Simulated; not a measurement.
Bonds to the group Y in drum (HSn)5(YSn)O6(HCO2)6. Gas-phase values, no solvent. Each species was relaxed from one start; no search for lower structures was made at this level. In the def2 sets, heavy atoms carry core potentials. Strings in code marks are SMILES.

Calculation: PBE-D3(BJ)/def2-SVP run with an electronic-structure code. All candidates: neutral, multiplicity 1.

```yaml
HOMO–LUMO gap: 4.15 eV
LUMO: -2.50 eV
HOMO: -6.65 eV
```

Problem. Identify which member has these values.
A) drum (HSn)5(cyclopentylSn)O6(HCO2)6
B) drum (HSn)5(but-3-enylSn)O6(HCO2)6
C) drum (HSn)5(methylSn)O6(HCO2)6
D) drum (HSn)5(phenylSn)O6(HCO2)6

Solution. C, drum (HSn)5(methylSn)O6(HCO2)6. The others give drum (HSn)5(phenylSn)O6(HCO2)6: 3.96 eV, -2.50 eV, -6.47 eV; drum (HSn)5(but-3-enylSn)O6(HCO2)6: 3.76 eV, -2.53 eV, -6.29 eV; drum (HSn)5(cyclopentylSn)O6(HCO2)6: 3.91 eV, -2.49 eV, -6.40 eV
